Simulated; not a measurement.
Consider the cleavage of the B–Al bond: `[CH3][AlH][BH]S` + PH₃ → `PBS` + `[CH3][AlH2]`.

Computed with an electronic-structure code on PBE0-D4/def2-TZVP structures; ΔE is electronic, products minus reactants. CCSD(T)/CBS is the MP2 limit (def2-TZVPP, def2-QZVPP) plus CCSD(T) − MP2 in def2-TZVPP, frozen cores. This one scheme is used for every species. DFT in def2-TZVPP. HSE06 is defined as in plane-wave codes. Each species was taken in one conformer, which may not be the lowest.

```json
{"level": "PBE0-D4", "ΔE (kcal/mol)": "-9.7"}
{"level": "revPBE", "ΔE (kcal/mol)": "-8.7"}
{"level": "PBE0", "ΔE (kcal/mol)": "-9.5"}
{"level": "r2SCANh", "ΔE (kcal/mol)": "-10.4"}
{"level": "HSE06", "ΔE (kcal/mol)": "-9.5"}
{"level": "HF/def2-SVP", "ΔE (kcal/mol)": "-9.9"}
{"level": "MP2/def2-QZVPP", "ΔE (kcal/mol)": "-11.3"}
{"level": "CCSD/CBS(def2)", "ΔE (kcal/mol)": "-9.4"}
```

(1) What does CCSD(T)/CBS give? (Estimate.)

Largest T1 diagnostic among the species: 0.016.

Answers

(1) The calculation gave: -9.6 kcal/mol. The listed levels differ from it by -0.1, 0.9, 0.1, -0.8, 0.1, -0.3, -1.7, 0.2 kcal/mol.

From BLYP to BHLYP (50 % exact exchange), in def2-TZVPP and without D4, ΔE moves by −0.9 kcal/mol. Leaving LDA and LC-ωPBE aside and taking each functional with its dispersion term where it has one, the values, not all of them listed here, spread over 4.0 kcal/mol, from B97M-V to PBE-D4. LDA lies −1.2 kcal/mol from PBE without D4.

CCSD(T)/CBS has its own doubt, a few kJ/mol and more with outer-core shells, so smaller differences from it don't rank the levels.

Wall times of runs on species here (4 to 10 atoms): CCSD(T)/def2-SVP single point (4 runs), 0.2 to 3.1 s each; LC-wPBE/def2-TZVPP single point (2 runs), 2.6 to 4.4 s each; MP2/def2-QZVPP single point (2 runs), 18 to 23 s each; CCSD(T)/def2-QZVPP single point (2 runs), 10 s to 6.2 min each. They ran on 2 threads of AMD EPYC 9R14 or Intel Xeon at 2.5 GHz (where recorded). Some hosts were shared with other jobs. The program was a development build.
